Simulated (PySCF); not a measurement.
This PySCF input asks for the NMR shieldings of SMILES CSBCOC, C3H9BOS; the geometry comes from GFN2-xTB.

```python
import basis_set_exchange as bse
import numpy as np
from pyscf import gto, dft
from pyscf.prop import nmr

atoms = """
C     1.715729    1.171468    0.687006
O     0.555348    0.497209    0.285964
C     0.792201   -0.860320   -0.048102
B    -0.461627   -1.712591   -0.523141
S    -2.127840   -1.222813   -0.711761
C    -2.247816    0.543239   -0.255466
H     1.421792    2.192774    0.923149
H     2.467421    1.184332   -0.113317
H     2.161870    0.705336    1.575487
H     1.562069   -0.908370   -0.840157
H     1.247567   -1.371507    0.820197
H    -0.254097   -2.833868   -0.788802
H    -3.287400    0.826815   -0.383696
H    -1.609051    1.126947   -0.906871
H    -1.940580    0.669338    0.775564
"""
names = dict.fromkeys(["C", "O", "B", "S", "H"], "pcSseg-1")
basis = {el: gto.basis.parse(bse.get_basis(n, elements=[el], fmt="nwchem")) for el, n in names.items()}
mol = gto.M(atom=atoms, basis=basis, charge=0, verbose=0)
mf = dft.RKS(mol, xc="PBE0")
mf.grids.level = 2
mf.grids.alignment = dft.numint.BLKSIZE   # the property module wants whole blocks of grid points
mf.conv_tol = 1e-9
mf.kernel()

calc = nmr.RKS(mf)   # GIAO
C = mf.mo_coeff
Co = C[:, mf.mo_occ > 0]
resp = mf.gen_response(singlet=True, hermi=2)
def vind(x):   # induced exchange potential for any number of trial vectors
    d = np.einsum("pi,xij,qj->xpq", C, 2 * x.reshape(-1, C.shape[1], Co.shape[1]), Co, optimize=True)
    return np.einsum("xpq,pi,qj->xij", resp(d - d.transpose(0, 2, 1)), C, Co, optimize=True).ravel()
mo1, _ = nmr.rhf.solve_mo1(calc, with_cphf=vind)
sigma = calc.kernel(mo1)
for i, s in enumerate(sigma):   # ppm
    w = np.linalg.eigvalsh((s + s.T) / 2)
    print("%2d %-2s iso %8.1f  s11 %8.1f  s22 %8.1f  s33 %8.1f" % (i, mol.atom_pure_symbol(i), w.mean(), *w))
```

Task: Give the expected output.

Result: 
```
 0 C  iso    123.7  s11     93.8  s22     94.2  s33    183.2
 1 O  iso    318.8  s11    305.4  s22    312.5  s33    338.6
 2 C  iso    105.9  s11     73.8  s22     85.3  s33    158.5
 3 B  iso     36.2  s11    -38.8  s22     26.4  s33    121.0
 4 S  iso    419.1  s11    162.0  s22    524.1  s33    571.2
 5 C  iso    166.9  s11    157.6  s22    161.8  s33    181.3
 6 H  iso     27.8  s11     23.6  s22     25.7  s33     34.1
 7 H  iso     28.5  s11     24.8  s22     26.3  s33     34.5
 8 H  iso     28.6  s11     24.9  s22     26.3  s33     34.5
 9 H  iso     27.7  s11     24.6  s22     25.6  s33     32.8
10 H  iso     27.7  s11     24.6  s22     25.6  s33     32.8
11 H  iso     25.2  s11     22.1  s22     26.2  s33     27.3
12 H  iso     29.9  s11     24.6  s22     27.9  s33     37.3
13 H  iso     28.7  s11     24.0  s22     28.0  s33     34.1
14 H  iso     28.7  s11     24.0  s22     28.0  s33     34.1
```

These numbers come from an equivalent density-fitted implementation of the same equations, which agrees with the script to about 0.01 ppm for H and up to a few tenths of a ppm for heavy atoms, so last digits may differ.

Size and cost of the density-fitted run: 154 basis functions, 32 s wall time on 1 thread of an Arm Neoverse N1, shared host; peak memory 0.72 GiB.
